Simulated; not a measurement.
Reactions of C$_{3}$H$_{9}$BClN, SMILES `CCN(C)BCl`.

Gas-phase electronic energies from the program, PBE0-D4/def2-TZVP geometries. CCSD(T)/CBS adds triple-zeta CCSD(T) − MP2 to the extrapolated MP2 energy (def2 sets, frozen cores). This one scheme is used for every species, atoms too. Functionals use def2-TZVPP. No spin–orbit coupling; open shells (•) take unrestricted orbitals. Spin–orbit coupling would lower the free atoms: a little for B, C, Cl. Bonds to Ge, Se are less sure, by a few kJ/mol each and by 10 to 20 or more in all where they break to atoms, as the def2 sets lack core-valence functions. Scalar relativity is left out up to krypton. One conformer a species, not always the lowest.

| reaction | MP2/CBS(def2) (kJ/mol) | ωB97X-V (kJ/mol) | ωB97M-V (kJ/mol) |
| --- | --- | --- | --- |
| `CCN(C)BCl` + H₂ → `BN(C)CC` + HCl | 83 | 73 | 74 |
| `CCN(C)BCl` + `C[SeH]` → `C[Se]BCl` + `CCNC` | 66 | 71 | 73 |
| `CCN(C)BCl` → B• + 3 C• + Cl• + 9 H• + N• | 5882 | 5828 | 5840 |
| `CCN(C)BCl` + `O[SiH2][SiH3]` → `[SiH3][SiH2]OBCl` + `CCNC` | 15 | 5 | 7 |
| `CCN(C)BCl` → `CNBCl` + `C=C` | 103 | 103 | 93 |
| `CCN(C)BCl` + `CC(=O)O` → `CC(=O)OBCl` + `CCNC` | 54 | 46 | 47 |
| `CCN(C)BCl` + `CCO` → `CCOBCl` + `CCNC` | 8 | 0 | 1 |
| `CCN(C)BCl` + `CCN` → `CCNCC` + `CNBCl` | 11 | 5 | 6 |
| `CCN(C)BCl` + `NCS` → `CCSCN` + `CNBCl` | -27 | -25 | -26 |
| `CCN(C)BCl` + `[SiH3][GeH2][Cl]` → `[SiH3][GeH]([Cl])[BH]Cl` + `CCNC` | 158 | 155 | 157 |

(1) Give the CCSD(T)/CBS values in the same order. (Estimate.)

Largest T1 diagnostic: 0.015, for `CC(=O)O`.

## Answers

(1) Computed: 73, 68, 5802, 10, 91, 49, 4, 9, -24, 153 kJ/mol.

Wall times of runs on species here (2 to 16 atoms): PBE0-D4/def2-TZVPP single point (21 runs), 0.05 to 20 s each on 2 to 4 threads, plus one NVIDIA H100 GPU for 2 of the runs; PBE0-D4/def2-TZVP vibrational analysis (17 runs), 0.15 s to 17 min each on 2 to 4 threads. They ran on various AMD EPYC, Arm Neoverse and Intel Xeon processors (where recorded). Some hosts and some GPUs were shared, and the program was a development build.
